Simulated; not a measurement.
Th4+, configuration [Rn]. Calculated with a radial shooting solver on a logarithmic mesh with Libxc functionals: scalar-relativistic Kohn-Sham, PBEsol, spin-polarised, spherical densities, point nucleus.

Unscreened Slater integrals over Kohn-Sham orbitals (cm^-1). They are taken over the spin-up orbitals.

\begin{tabular}{lr}
integral & value \\ \hline
F0(6p,6p) & 109170 \\
F2(6p,6p) & 60233 \\
F0(6p,6s) & 117790 \\
G1(6p,6s) & 74731 \\
F0(6p,5d) & 131980 \\
F2(6p,5d) & 45611 \\
G1(6p,5d) & 14133 \\
G3(6p,5d) & 13442 \\
F0(6p,5p) & 135090 \\
F2(6p,5p) & 39111 \\
G0(6p,5p) & 6857.3 \\
G2(6p,5p) & 9466.1 \\
F0(6s,6s) & 130120 \\
F0(6s,5d) & 152440 \\
G2(6s,5d) & 27462 \\
F0(6s,5p) & 157090 \\
G1(6s,5p) & 13979 \\
F0(5d,5d) & 212680 \\
F2(5d,5d) & 112890 \\
F4(5d,5d) & 76802 \\
F0(5d,5p) & 229090 \\
F2(5d,5p) & 119610 \\
G1(5d,5p) & 148820 \\
G3(5d,5p) & 93795 \\
F0(5p,5p) & 251080 \\
F2(5p,5p) & 135640 \\
\end{tabular}

The run behind this took 0.32 s of wall time on one thread (processor not recorded).
